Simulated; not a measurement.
## Abstraction of Cl: GeH2Cl2 + GeH(CH3)Cl → GeH2Cl + GeH(CH3)Cl2

Gas-phase species: GeH2Cl2 (dichlorogermane) `[Cl][GeH2][Cl]`, singlet; GeH(CH3)Cl, doublet; GeH2Cl `[Cl][GeH2]`, doublet; GeH(CH3)Cl2, singlet. A radical takes Cl: the energy is the difference in strength between two Ge–Cl bonds in different surroundings.

Shapes, held fixed at every level: PBE0-D4/def2-TZVP. Programs: an electronic-structure code. The zero-point and thermal change to 298 K, harmonic and unscaled (PBE0-D4/def2-TZVP), is -0.8 kJ/mol.

| level | kind | ΔH(298 K) (kJ/mol) | less CCSD(T)/def2-TZVPP |
| --- | --- | --- | --- |
| MP2/def2-SVP | perturbation theory | -11.8 | -1.1 |
| HF/def2-SVP | Hartree–Fock | -10.6 | +0.1 |
| HF/def2-TZVPP | Hartree–Fock | -9.6 | +1.1 |
| r2SCAN0-D4/def2-TZVPP | global hybrid | -10.4 | +0.3 |
| B2PLYP/def2-TZVPP | double hybrid | -9.1 | +1.6 |
| CCSD/def2-SVP | coupled cluster or CI | -11.3 | -0.6 |
| CCSD/def2-TZVPP | coupled cluster or CI | -10.5 | +0.2 |
| CCSD(T)/def2-TZVPP | coupled cluster or CI | -10.7 | 0.0 |

The highest level, CCSD(T)/def2-TZVPP, gives ΔH(298 K) = -10.7 kJ/mol; the levels span -11.8 to -9.1. The column of differences is taken from that level and isn't an error. No measured value is set beside it here. Open shells run unrestricted. Relativity is left out for Ge. Outer-core shells of Ge are correlated, in sets that cover them unevenly.

Time and hardware: 20 timed runs behind this (inputs of 4 to 8 atoms) needed 1.1 s to 2.4 min of wall time each (median 6 s), on 2 to 4 threads of AMD EPYC 9R45 (where recorded). Of these: CCSD(T)/def2-SVP single point (4 runs), 1.1 to 6 s each; PBE0-D4/def2-TZVP vibrational analysis (4 runs), 29 to 66 s each. Each time covers all that its run computed. Some hosts were shared, and the program was a development build.
